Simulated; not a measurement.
Results of a calculation; reference values are marked as such.
Es XLI, configuration [Kr] 4d10 4f13.

Code: a radial shooting solver on a logarithmic mesh with Libxc functionals. Model: scalar-relativistic Kohn-Sham, r2SCAN, spin-polarised, spherical densities, finite nucleus; open shells are filled with parallel spins first (spin-orbit coupling, left out, can overturn this in heavy ions); meta-GGA in the generalised Kohn-Sham scheme; Fermi nuclear charge, rms radius 5.85 fm (estimated from 0.836 A^(1/3) + 0.57 fm).

Energy parts (hartree):
total: -32947.4711
kinetic: 40194.9674
electron-nucleus: -81438.1129
Hartree: 8778.7221
exchange-correlation: -483.0476

Orbitals (lengths in bohr, moments of r in powers of bohr; <r^-3> diverges for s and p1/2; r(90%) holds 90 % of the orbital's charge):
| orbital | occ. | eigenvalue (hartree) | <r> | <r^-3> | r(90%) |
|---|---|---|---|---|---|
| 1s up | 1 | -5166.818 | 0.01220 | - | 0.0228 |
| 1s down | 1 | -5166.818 | 0.01220 | - | 0.0228 |
| 2s up | 1 | -1038.325 | 0.05112 | - | 0.0802 |
| 2s down | 1 | -1038.324 | 0.05112 | - | 0.0802 |
| 2p up | 3 | -848.6130 | 0.04870 | 65440 | 0.0798 |
| 2p down | 3 | -848.6115 | 0.04870 | 65440 | 0.0798 |
| 3s up | 1 | -306.7341 | 0.1318 | - | 0.194 |
| 3s down | 1 | -306.6620 | 0.1318 | - | 0.194 |
| 3p up | 3 | -254.7035 | 0.1377 | 16460 | 0.206 |
| 3p down | 3 | -254.6246 | 0.1377 | 16470 | 0.206 |
| 3d up | 5 | -214.6521 | 0.1258 | 1698 | 0.194 |
| 3d down | 5 | -214.5916 | 0.1257 | 1699 | 0.194 |
| 4s up | 1 | -117.2940 | 0.2801 | - | 0.399 |
| 4s down | 1 | -117.1941 | 0.2801 | - | 0.399 |
| 4p up | 3 | -99.94666 | 0.3024 | 4696 | 0.434 |
| 4p down | 3 | -99.85696 | 0.3025 | 4690 | 0.434 |
| 4d up | 5 | -84.38023 | 0.3089 | 458.1 | 0.453 |
| 4d down | 5 | -84.28936 | 0.3090 | 457.4 | 0.453 |
| 4f up | 7 | -68.92297 | 0.2931 | 108.7 | 0.443 |
| 4f down | 6 | -68.81357 | 0.2933 | 108.6 | 0.444 |
| 5s up | 0 | -59.18858 | 0.5201 | - | 0.724 |
| 5s down | 0 | -59.13843 | 0.5204 | - | 0.724 |
| 5p up | 0 | -52.42205 | 0.5632 | 1686 | 0.786 |
| 5p down | 0 | -52.37977 | 0.5636 | 1683 | 0.786 |

The highest occupied level is 4f down at -1872.5 eV. The spin density at the nucleus is -25.79 e/bohr^3 (1s 0.06, 2s -4.73, 3s -85.82, 4s 64.71). For comparison, the ionisation energy in NIST's Atomic Spectra Database is 1780 eV (theoretical). In exact Kohn-Sham theory the highest level is minus the ionisation energy, but local and semilocal functionals leave it too shallow, through self-interaction and a potential that decays too fast; potentials with the right tail come closer.

Run time: the calculation behind this took 0.26 s of wall time on one thread (processor not recorded).
